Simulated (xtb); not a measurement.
xtb input (GFN2-xTB):

```bash
xtb mol.xyz --gfn 2 --ohess tight --chrg 0 --uhf 1
```
mol.xyz:
```
17

C      2.38289108     0.00375055    -0.43574125
C      0.86846993     0.32864555    -0.60539608
C      0.12912249    -0.16454385     0.61999920
C     -1.34975379     0.11787904     0.60002221
C     -1.93225875     1.02018701     1.41198252
C     -2.13617176    -0.64833406    -0.42022064
H      2.79835885     0.50103069     0.47172274
H      2.91734225     0.41033261    -1.33807766
H      2.60021544    -1.06018117    -0.38544517
H      0.50506096    -0.06456350    -1.51255528
H      0.79692882     1.43681403    -0.62224553
H      0.24588414    -1.24984586     0.71607714
H      0.60767259     0.23019665     1.59014936
H     -1.27230059     1.56239090     2.12755979
H     -3.26178038    -0.37209520    -0.39555900
H     -2.06860764    -1.69888804    -0.28399922
H     -1.83546044    -0.39729596    -1.46539312
```

Output:

```
-----------------------------------------------------------
     |                   =====================                   |
     |                           x T B                           |
     |                   =====================                   |
     |                         S. Grimme                         |
     |          Mulliken Center for Theoretical Chemistry        |
     |                    University of Bonn                     |
      -----------------------------------------------------------

   xtb is free software: you can redistribute it and/or modify it under
   the terms of the GNU Lesser General Public License as published by
   the Free Software Foundation, either version 3 of the License, or
   (at your option) any later version.

   xtb is distributed in the hope that it will be useful,
   but WITHOUT ANY WARRANTY; without even the implied warranty of
   MERCHANTABILITY or FITNESS FOR A PARTICULAR PURPOSE.  See the
   GNU Lesser General Public License for more details.

   Cite this work as:
   * C. Bannwarth, E. Caldeweyher, S. Ehlert, A. Hansen, P. Pracht,
     J. Seibert, S. Spicher, S. Grimme, WIREs Comput. Mol. Sci., 2020, 11,
     e01493. DOI: 10.1002/wcms.1493

   for GFN2-xTB:
   * C. Bannwarth, S. Ehlert and S. Grimme., J. Chem. Theory Comput., 2019,
     15, 1652-1671. DOI: 10.1021/acs.jctc.8b01176
   for GFN1-xTB:
   * S. Grimme, C. Bannwarth, P. Shushkov, J. Chem. Theory Comput., 2017,
     13, 1989-2009. DOI: 10.1021/acs.jctc.7b00118
   for GFN0-xTB:
   * P. Pracht, E. Caldeweyher, S. Ehlert, S. Grimme, ChemRxiv, 2019, preprint.
     DOI: 10.26434/chemrxiv.8326202.v1
   for GFN-FF:
   * S. Spicher and S. Grimme, Angew. Chem. Int. Ed., 2020, 59, 15665-15673.
     DOI: 10.1002/anie.202004239

   for ALPB and GBSA implicit solvation:
   * S. Ehlert, M. Stahn, S. Spicher, S. Grimme, J. Chem. Theory Comput.,
     2021, 17, 4250-4261. DOI: 10.1021/acs.jctc.1c00471

   for ddCOSMO and CPCM-X implicit solvation:
   * M. Stahn, S. Ehlert, S. Grimme, J. Phys. Chem. A,
     2023, XX, XXXX-XXXX. DOI: 10.1021/acs.jpca.3c04382

   for DFT-D4:
   * E. Caldeweyher, C. Bannwarth and S. Grimme, J. Chem. Phys., 2017,
     147, 034112. DOI: 10.1063/1.4993215
   * E. Caldeweyher, S. Ehlert, A. Hansen, H. Neugebauer, S. Spicher,
     C. Bannwarth and S. Grimme, J. Chem. Phys., 2019, 150, 154122.
     DOI: 10.1063/1.5090222
   * E. Caldeweyher, J.-M. Mewes, S. Ehlert and S. Grimme, Phys. Chem. Chem. Phys.
     2020, 22, 8499-8512. DOI: 10.1039/D0CP00502A

   for sTDA-xTB:
   * S. Grimme and C. Bannwarth, J. Chem. Phys., 2016, 145, 054103.
     DOI: 10.1063/1.4959605

   in the mass-spec context:
   * V. Asgeirsson, C. Bauer and S. Grimme, Chem. Sci., 2017, 8, 4879.
[...]
           -------------------------------------------------
          |               Frequency Printout                |
           -------------------------------------------------
Molecule has no symmetry elements
It seems to be the C1 point group
 projected vibrational frequencies (cm⁻¹)
eigval :       -0.00    -0.00     0.00     0.00     0.00     0.00
eigval :       21.88    80.40   134.37   192.91   231.89   310.51
eigval :      351.93   415.41   503.54   676.42   722.99   782.34
eigval :      844.51   891.57   951.05  1003.51  1027.12  1087.85
eigval :     1095.07  1113.82  1151.28  1225.37  1266.90  1275.35
eigval :     1343.58  1391.63  1414.53  1470.74  1480.76  1483.58
eigval :     1494.67  1503.02  1505.78  1733.08  2957.34  2974.78
eigval :     2982.53  2989.37  3005.69  3017.90  3028.83  3032.23
eigval :     3037.27  3055.70  3190.00
 reduced masses (amu)
   1: 10.16   2: 10.50   3:  9.16   4: 10.20   5:  9.12   6:  9.79   7:  5.47   8:  7.59
   9:  3.28  10:  8.91  11:  2.02  12:  8.61  13:  7.22  14:  8.28  15:  9.65  16:  2.65
  17:  4.74  18:  2.25  19:  9.23  20:  3.28  21:  6.58  22:  4.21  23:  4.38  24:  8.84
  25:  4.51  26:  7.55  27:  9.83  28:  4.44  29:  3.07  30:  2.37  31:  4.53  32:  3.09
  33:  3.10  34:  1.84  35:  1.76  36:  1.60  37:  1.85  38:  1.53  39:  1.61  40: 11.40
  41:  1.83  42:  1.88  43:  1.63  44:  1.59  45:  1.91  46:  1.53  47:  1.93  48:  1.91
  49:  1.31  50:  1.70  51:  2.00
 IR intensities (km·mol⁻¹)
   1:  0.18   2:  0.01   3:  0.34   4:  0.07   5:  0.04   6:  0.02   7:  0.22   8:  0.16
   9:  0.12  10:  0.07  11:  0.01  12:  2.83  13:  0.64  14:  2.28  15:  1.12  16: 29.02
  17: 36.95  18:  4.96  19:  1.18  20:  1.78  21:  6.35  22:  2.06  23:  0.91  24:  0.98
  25:  4.87  26:  6.59  27:  9.49  28:  0.18  29:  0.51  30:  0.16  31:  0.56  32:  2.33
  33:  0.49  34:  0.68  35:  2.05  36:  4.61  37:  1.46  38:  3.04  39:  1.75  40:  3.60
  41: 11.44  42: 35.31  43: 18.33  44: 49.11  45: 37.07  46: 27.25  47: 59.41  48: 56.96
  49: 27.63  50: 25.04  51: 20.54
 Raman intensities (Ä⁴*amu⁻¹)
   1:  0.00   2:  0.00   3:  0.00   4:  0.00   5:  0.00   6:  0.00   7:  0.00   8:  0.00
   9:  0.00  10:  0.00  11:  0.00  12:  0.00  13:  0.00  14:  0.00  15:  0.00  16:  0.00
  17:  0.00  18:  0.00  19:  0.00  20:  0.00  21:  0.00  22:  0.00  23:  0.00  24:  0.00
  25:  0.00  26:  0.00  27:  0.00  28:  0.00  29:  0.00  30:  0.00  31:  0.00  32:  0.00
  33:  0.00  34:  0.00  35:  0.00  36:  0.00  37:  0.00  38:  0.00  39:  0.00  40:  0.00
  41:  0.00  42:  0.00  43:  0.00  44:  0.00  45:  0.00  46:  0.00  47:  0.00  48:  0.00
  49:  0.00  50:  0.00  51:  0.00
 output can be read by thermo (or use thermo option).
 writing <g98.out> molden fake output.
 recommended (thermochemical) frequency scaling factor: 1.0
           -------------------------------------------------
          |             Thermodynamic Functions             |
           -------------------------------------------------

c1  symmetry found (for desy threshold:  0.10E+00) used in thermo

          ...................................................
          :                      SETUP                      :
          :.................................................:
          :  # frequencies                          45      :
          :  # imaginary freq.                       0      :
          :  linear?                             false      :
          :  only rotor calc.                    false      :
          :  symmetry                               c1      :
          :  rotational number                       1      :
          :  scaling factor                  1.0000000      :
          :  rotor cutoff                   50.0000000 cm⁻¹ :
          :  imag. cutoff                  -20.0000000 cm⁻¹ :
          :.................................................:

    mode    ω/cm⁻¹     T·S(HO)/kcal·mol⁻¹    T·S(FR)/kcal·mol⁻¹   T·S(vib)
   ------------------------------------------------------------------------
       1     21.88    -1.92493 (  3.53%)    -1.30037 ( 96.47%)    -1.32245
       2     80.40    -1.15714 ( 86.99%)    -0.91555 ( 13.01%)    -1.12571
       3    134.37    -0.85942 ( 98.12%)    -0.76352 (  1.88%)    -0.85762
       4    192.91    -0.65583 ( 99.55%)    -0.65644 (  0.45%)    -0.65583
       5    231.89    -0.55582 ( 99.78%)    -0.60194 (  0.22%)    -0.55592
Note: The following floating-point exceptions are signalling: IEEE_UNDERFLOW_FLAG IEEE_DENORMAL
normal termination of xtb
   ------------------------------------------------------------------------

   temp. (K)  partition function   enthalpy   heat capacity  entropy
                                   cal/mol     cal/K/mol   cal/K/mol   J/K/mol
 298.15  VIB   383.                 3416.618     21.331     21.147
         ROT  0.183E+06              888.752      2.981     27.064
         INT  0.702E+08             4305.371     24.311     48.211
         TR   0.734E+27             1481.254      4.968     39.150
         TOT                        5786.6245    29.2796    87.3617   365.5215

       T/K    H(0)-H(T)+PV         H(T)/Eh          T*S/Eh         G(T)/Eh
   ------------------------------------------------------------------------
    298.15    0.922157E-02    0.158330E+00    0.415084E-01    0.116822E+00
   ------------------------------------------------------------------------

         :::::::::::::::::::::::::::::::::::::::::::::::::::::
         ::                  THERMODYNAMIC                  ::
         :::::::::::::::::::::::::::::::::::::::::::::::::::::
         :: total free energy         -18.213974988940 Eh   ::
         ::.................................................::
         :: total energy              -18.330796606995 Eh   ::
         :: zero point energy           0.149108426393 Eh   ::
         :: G(RRHO) w/o ZPVE           -0.032286808338 Eh   ::
         :: G(RRHO) contrib.            0.116821618055 Eh   ::
         :::::::::::::::::::::::::::::::::::::::::::::::::::::

optimized geometry written to: xtbopt.xyz

           -------------------------------------------------
          | TOTAL ENERGY              -18.330796606995 Eh   |
          | TOTAL ENTHALPY            -18.172466607555 Eh   |
          | TOTAL FREE ENERGY         -18.213974988940 Eh   |
          | GRADIENT NORM               0.000601789924 Eh/α |
          | HOMO-LUMO GAP               3.597564081745 eV   |
           -------------------------------------------------

------------------------------------------------------------------------
------------------------------------------------------------------------
 total:
 SCF:
 ANC optimizer:
 analytical hessian:
```
